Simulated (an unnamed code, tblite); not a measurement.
Species of one formula, FeSi2C4Cl6O4 (singlet), each relaxed with PBE-D4/def2-SVP in the unnamed code.

The xTB rows come from tblite. Correlated methods freeze 53 core orbitals; core or outer-core shells of Fe are correlated, in sets that lack core-valence functions. Single mean-field runs in def2-TZVP are fitted with def2-universal-jkfit.

A: At CCSD(T)/def2-SVP, MP2/def2-TZVP the test of the restricted singlet for broken spin symmetry was undecided. B: At CCSD(T)/def2-SVP, MP2/def2-TZVP the test of the restricted singlet for broken spin symmetry was undecided.

Other spin states weren't relaxed.

A: trans-Fe(SiCl3)2(CO)4 (FeSi₂C₄Cl₆O₄)

B: cis-Fe(SiCl3)2(CO)4 (FeSi₂C₄Cl₆O₄)

Task: Estimate which lies lowest at each level, and how far above it the others are (kJ/mol).

Result: 
| level | A | B |
| --- | --- | --- |
| GFN1-xTB | 0.0 | 7.9 |
| GFN2-xTB | 0.0 | 19.3 |
| HF/def2-SVP | 0.0 | 29.6 |
| HF/def2-TZVP | 0.0 | 39.1 |
| PBE-D4/def2-SVP | 13.6 | 0.0 |
| PBE-D4/def2-TZVP | 4.9 | 0.0 |
| r2SCAN-D4/def2-TZVP | 2.2 | 0.0 |
| PBE0-D4/def2-SVP | 4.4 | 0.0 |
| PBE0-D4/def2-TZVP | 0.0 | 5.0 |
| MP2/def2-SVP | 0.0 | 4.0 |
| MP2/def2-TZVP | 0.0 | 13.5 |
| CCSD/def2-SVP | 7.3 | 0.0 |
| CCSD(T)/def2-SVP | 14.5 | 0.0 |
Point groups (tolerance 0.1 Å): A not assigned, B not assigned. A and B have the same bonds, so they are conformers or stereoisomers.
